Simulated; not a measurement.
`C[Se][GaH2]` + `O[SiH2]C[SiH2]O` → `C[Se][SiH2]O` + `O[SiH2][CH2][GaH2]`  (redistribution)

Calculated with an electronic-structure code (gas phase, PBE0-D4/def2-TZVP geometries, no zero-point term in ΔE). CCSD(T)/CBS is the MP2 limit (def2-TZVPP, def2-QZVPP) plus CCSD(T) − MP2 in def2-TZVPP, frozen cores. DFT in def2-TZVPP. B3LYP here is the variant with VWN-RPA as its local correlation; programs differ in this. For Ga, Se outer-core shells are correlated without core-valence functions, which leaves a few kJ/mol of doubt a bond. Scalar relativity is left out up to krypton. Each species was taken in one conformer, which may not be the lowest. Close contacts that the SMILES don't draw, and that count in the energies: Ga···O 2.24 Å in `O[SiH2][CH2][GaH2]`.

| level | ΔE (kcal/mol) | difference from CCSD(T)/CBS |
| --- | --- | --- |
| r2SCAN-D4 | 11.5 | 0.8 |
| PBE0-D4 | 11.4 | 0.7 |
| ωB97X-V | 11.0 | 0.3 |
| ωB97M-V | 10.9 | 0.2 |
| B2PLYP | 12.1 | 1.4 |
| r2SCAN | 11.5 | 0.8 |
| B3LYP | 13.1 | 2.4 |
| HF/def2-TZVPP | 13.6 | 2.9 |
| MP2/def2-TZVPP | 10.1 | -0.6 |
| SCS-MP2/def2-TZVPP | 10.5 | -0.2 |
| CCSD/def2-TZVPP | 11.0 | 0.3 |
| CCSD(T)/def2-TZVPP | 10.7 | 0.0 |
| HF/def2-QZVPP | 13.7 | 3.0 |
| HF/CBS(def2) | 13.7 | 3.0 |
| MP2/CBS(def2) | 10.0 | -0.7 |
| CCSD/CBS(def2) | 10.9 | 0.2 |
| CCSD(T)/CBS | 10.7 | 0 |

Largest T1 diagnostic among the species: 0.012.

In def2-TZVPP, CCSD(T) changes the Hartree–Fock value by −2.9 kcal/mol (the triples alone add −0.2 kcal/mol) and MP2 changes it by −3.6 kcal/mol.

CCSD(T)/CBS has its own doubt, a few kJ/mol and more with outer-core shells, so smaller differences from it don't rank the levels.

Wall times of runs on species here (8 to 13 atoms): PBE0-D4/def2-TZVPP single point (4 runs), 2.4 to 12 s each on 2 to 4 threads, plus one NVIDIA H100 GPU for one of the runs; PBE0-D4/def2-TZVP vibrational analysis (2 runs), 63 to 91 s each on 2 to 4 threads, plus one NVIDIA H100 GPU for one of the runs. They ran on various AMD EPYC and Arm Neoverse processors. The hosts and some GPUs were shared with other jobs. The program was a development build.
